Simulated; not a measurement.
The gradient vanishes at this geometry of Al(Me)H.

```xyz
6

Al    -0.2961    -1.3663    -0.1501
C      0.3701     0.4574     0.2446
H      0.3379     0.6567     1.3278
H     -0.2271     1.2266    -0.2685
H      1.4219     0.5675    -0.0631
H     -1.6066    -1.5419    -1.0909
```
Charge 0, spin multiplicity 2.

Question: A frequency calculation with PBE/def2-TZVP, unrestricted follows. What does it show?

Answer: First-order saddle, 107i cm⁻¹. Modes (cm⁻¹): 107i, 451, 565, 589, 716, 1149, 1384, 1394, 1747, 2955, 3034, 3045. The lowest imaginary mode moves mainly H6, H3, H5. Stepping along it and relaxing lowers the energy by 0.012 eV: the bonds are kept (that point against this one: another conformation, H–Al–C–H torsions 58/180° against 2/119/123°), and the point group is then Cs (minimum). At the final point <S²> = 0.75.
